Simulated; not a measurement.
Values are calculated unless marked as measured or tabulated.
Question: The mean radii <r> (bohr) of the occupied orbitals of an atom or ion are listed with their occupations. Code: a radial shooting solver on a logarithmic mesh with Libxc functionals. Model: scalar-relativistic Kohn-Sham, PBE, spin-polarised, spherical densities, finite nucleus; Fermi nuclear charge, rms radius of each element as measured or else 0.836 A^(1/3) + 0.57 fm.

| orbital | occ. | <r> |
|---|---|---|
| 1s down | 1 | 0.01410 |
| 1s up | 1 | 0.01410 |
| 2s up | 1 | 0.05924 |
| 2s down | 1 | 0.05924 |
| 2p up | 3 | 0.05487 |
| 2p down | 3 | 0.05487 |
| 3s up | 1 | 0.1528 |
| 3s down | 1 | 0.1528 |
| 3p up | 3 | 0.1565 |
| 3p down | 3 | 0.1565 |
| 3d up | 5 | 0.1422 |
| 3d down | 5 | 0.1422 |
| 4s up | 1 | 0.3318 |
| 4s down | 1 | 0.3318 |
| 4p up | 3 | 0.3565 |
| 4p down | 3 | 0.3565 |
| 4d up | 5 | 0.3707 |
| 4d down | 5 | 0.3707 |
| 4f up | 7 | 0.3703 |
| 4f down | 7 | 0.3702 |
| 5s up | 1 | 0.6981 |
| 5s down | 1 | 0.6978 |
| 5p up | 3 | 0.7858 |
| 5p down | 3 | 0.7854 |
| 5d up | 5 | 0.9325 |
| 5d down | 5 | 0.9314 |
| 6s up | 1 | 1.557 |
| 6s down | 1 | 1.550 |
| 6p up | 3 | 1.924 |
| 6p down | 3 | 1.910 |
| 6d up | 2 | 3.346 |
| 5f up | 1 | 1.822 |
| 7p up | 1 | 5.986 |

Name the element and its charge. Open shells, if any, are filled with parallel spins first.

Answer: Z = 90, thorium, charge 0: Th in [Rn] 5f1 6d2 7p1. The 1s radius gives Z: for a bare nucleus <r> = (2 gamma + 1)/(2Z) with gamma = sqrt(1 - (Z/c)^2), 0.01393 bohr for Z = 90, and screening makes it slightly larger (0.01410 here). The occupations add up to 90, and the charge is Z minus that.

Cost: the run behind this took 0.32 s on one thread of Arm Neoverse V2. The host was shared, so the time is rough.
